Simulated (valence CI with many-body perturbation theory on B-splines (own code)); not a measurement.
## Th⁴⁸⁺: calculated level list

Calculated by relativistic CI+MBPT: six valence electrons over a frozen Dirac-Fock core [Kr], radial functions for each j: 7 s, 7 p, 8 d, 6 f, 4 g, 1 h, with the one-electron correlation potential Σ1, the two-electron term Σ2, the three-electron term Σ3, Breit, model QED; selected CI, second order for the rest, scaled by the run's own slope (own B-spline code, finite nucleus).

No measured spectrum was set against this ion. As an estimate, large intervals hold to a few tenths of a per cent, small ones and those within an open d or f shell to about a per cent. Among the levels kept, up to 660 cm⁻¹ of a level comes from second order outside the variational space, and about a tenth of that is noise between levels of different J, which matters for small intervals. The list stops below the first excitations out of the core. Only levels of the ground parity were solved; by the run's estimate the other parity begins above the list, which can be wrong where configurations are misplaced.

Levels 1 to 33 of 33, with energies above the lowest level, (4d3/2^4 4d5/2^2) J=4. "Leading %" is the weight of the configuration and term that name the level; weights of strongly mixed levels are sums over their largest components and can fall short, so below about 35 % the name and the second component can differ from the true leading terms, or belong to a minority configuration. In the jj column 3d3/2^4 stands for four electrons in 3d with j = 3/2.

| No. | Configuration | Term | J | E (cm⁻¹) | Leading % | Second component | g | Leading jj |
| --- | --- | --- | --- | --- | --- | --- | --- | --- |
| 1 | 4d⁶ | ³F | 4 | 0 | 42 | 27 % 4d⁶ ⁵D | 1.227 | 4d3/2^4 4d5/2^2 (98 %) |
| 2 | 4d⁶ | ³P | 2 | 30643 | 37 | 22 % 4d⁶ ³D | 1.244 | 4d3/2^4 4d5/2^2 (98 %) |
| 3 | 4d⁶ | ³P | 0 | 108610 | 57 | 30 % 4d⁶ ¹S |  | 4d3/2^4 4d5/2^2 (96 %) |
| 4 | 4d⁶ | ⁵D | 3 | 373830 | 57 | 27 % 4d⁶ ³F | 1.329 | 4d3/2^3 4d5/2^3 (98 %) |
| 5 | 4d⁶ | ⁵D | 4 | 378520 | 46 | 22 % 4d⁶ ³H | 1.186 | 4d3/2^3 4d5/2^3 (98 %) |
| 6 | 4d⁶ | ⁵D | 1 | 393700 | 43 | 31 % 4d⁶ ³P | 1.241 | 4d3/2^3 4d5/2^3 (98 %) |
| 7 | 4d⁶ | ³G | 5 | 413270 | 62 | 38 % 4d⁶ ³H | 1.130 | 4d3/2^3 4d5/2^3 (99 %) |
| 8 | 4d⁶ | ³H | 6 | 416160 | 64 | 36 % 4d⁶ ¹I | 1.100 | 4d3/2^3 4d5/2^3 (99 %) |
| 9 | 4d⁶ | ³F | 2 | 439380 | 47 | 25 % 4d⁶ ³P | 0.998 | 4d3/2^3 4d5/2^3 (98 %) |
| 10 | 4d⁶ | ³D | 3 | 446650 | 33 | 25 % 4d⁶ ³G | 1.066 | 4d3/2^3 4d5/2^3 (99 %) |
| 11 | 4d⁶ | ³P | 0 | 477720 | 59 | 34 % 4d⁶ ¹S |  | 4d3/2^3 4d5/2^3 (95 %) |
| 12 | 4d⁶ | ³P | 1 | 500520 | 71 | 23 % 4d⁶ ³D | 1.259 | 4d3/2^3 4d5/2^3 (98 %) |
| 13 | 4d⁶ | ¹G | 4 | 504370 | 47 | 24 % 4d⁶ ³F | 1.052 | 4d3/2^3 4d5/2^3 (98 %) |
| 14 | 4d⁶ | ³D | 2 | 506380 | 27 | 25 % 4d⁶ ¹D | 1.121 | 4d3/2^3 4d5/2^3 (96 %) |
| 15 | 4d⁶ | ³F | 3 | 509210 | 57 | 37 % 4d⁶ ¹F | 1.059 | 4d3/2^3 4d5/2^3 (99 %) |
| 16 | 4d⁶ | ⁵D | 2 | 771560 | 65 | 23 % 4d⁶ ³P | 1.429 | 4d3/2^2 4d5/2^4 (98 %) |
| 17 | 4d⁶ | ⁵D | 0 | 782890 | 65 | 33 % 4d⁶ ¹S |  | 4d3/2^2 4d5/2^4 (98 %) |
| 18 | 4d⁶ | ³H | 4 | 798330 | 42 | 34 % 4d⁶ ³F | 1.105 | 4d3/2^2 4d5/2^4 (99 %) |
| 19 | 4d⁶ | ⁵D | 3 | 807470 | 34 | 19 % 4d⁶ ³D | 1.203 | 4d3/2^2 4d5/2^4 (97 %) |
| 20 | 4d⁶ | ³H | 5 | 817600 | 62 | 38 % 4d⁶ ³G | 1.090 | 4d3/2^2 4d5/2^4 (99 %) |
| 21 | 4d⁶ | ¹I | 6 | 833720 | 64 | 35 % 4d⁶ ³H | 1.053 | 4d3/2^2 4d5/2^4 (99 %) |
| 22 | 4d⁶ | ³F | 3 | 842440 | 43 | 36 % 4d⁶ ³G | 0.986 | 4d3/2^2 4d5/2^4 (99 %) |
| 23 | 4d⁶ | ³D | 1 | 845990 | 51 | 39 % 4d⁶ ³P | 0.981 | 4d3/2^2 4d5/2^4 (98 %) |
| 24 | 4d⁶ | ¹G | 4 | 860230 | 48 | 37 % 4d⁶ ³G | 1.042 | 4d3/2^2 4d5/2^4 (98 %) |
| 25 | 4d⁶ | ³F | 2 | 863380 | 35 | 30 % 4d⁶ ³P | 1.050 | 4d3/2^2 4d5/2^4 (98 %) |
| 26 | 4d⁶ | ³F | 2 | 911270 | 64 | 21 % 4d⁶ ³P | 0.903 | 4d3/2^2 4d5/2^4 (98 %) |
| 27 | 4d⁶ | ³F | 4 | 930540 | 61 | 34 % 4d⁶ ¹G | 1.156 | 4d3/2^2 4d5/2^4 (99 %) |
| 28 | 4d⁶ | ¹D | 2 | 996000 | 74 | 11 % 4d⁶ ³P | 1.030 | 4d3/2^2 4d5/2^4 (98 %) |
| 29 | 4d⁶ | ¹S | 0 | 1068200 | 78 | 20 % 4d⁶ ³P |  | 4d3/2^2 4d5/2^4 (96 %) |
| 30 | 4d⁶ | ³P | 1 | 1199300 | 58 | 41 % 4d⁶ ⁵D | 1.495 | 4d3/2 4d5/2^5 (99 %) |
| 31 | 4d⁶ | ¹G | 4 | 1252400 | 35 | 24 % 4d⁶ ³F | 1.033 | 4d3/2 4d5/2^5 (98 %) |
| 32 | 4d⁶ | ³P | 2 | 1272400 | 28 | 26 % 4d⁶ ¹D | 1.170 | 4d3/2 4d5/2^5 (98 %) |
| 33 | 4d⁶ | ³F | 3 | 1281200 | 36 | 23 % 4d⁶ ¹F | 1.066 | 4d3/2 4d5/2^5 (98 %) |

The ionisation energy to 4d⁵ ²D5/2 of the next ion comes out as 2670.1 eV (NIST: 2669 ± 4 eV (theoretical)). All 33 levels together are meant to be complete up to 1431300 cm⁻¹.

The calculation behind this took 20 min of wall time on one thread of Intel Xeon at 2.3 GHz. The host was shared with other jobs.
